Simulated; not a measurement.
The numbers below are computed, except where a source is named.
Nd I, configuration [Xe] 4f4 6s2. Code: a radial shooting solver on a logarithmic mesh with Libxc functionals. Model: Dirac Kohn-Sham, LDA (Slater exchange, Perdew-Wang correlation), spin-unpolarised, spherical densities, finite nucleus; open shells fill j = l - 1/2 first; Fermi nuclear charge, rms radius 4.9123 fm.

Normalised radial functions P(r) = r R(r) (large component), r in bohr:

r           6s1/2
0.003359   0.0283
0.005342   0.0373
0.008496   0.0446
0.01351    0.0439
0.02149    0.0252
0.03418   -0.0177
0.05436   -0.0659
0.08645   -0.0566
0.1375     0.0482
0.2187     0.1004
0.3478    -0.0691
0.5531    -0.1312
0.8797     0.1600
1.399      0.1969
2.225     -0.2425
3.539     -0.5386
5.628     -0.3802
8.951     -0.1014
14.24     -0.0076

6s1/2: eigenvalue -3.629 eV, 5 radial nodes at r = 0.0290, 0.115, 0.300, 0.702, 1.77 bohr, <r> = 4.38 bohr, 90 % of the charge inside 6.47 bohr.

Timing: the calculation behind this took 0.19 s of wall time on one thread (processor not recorded).
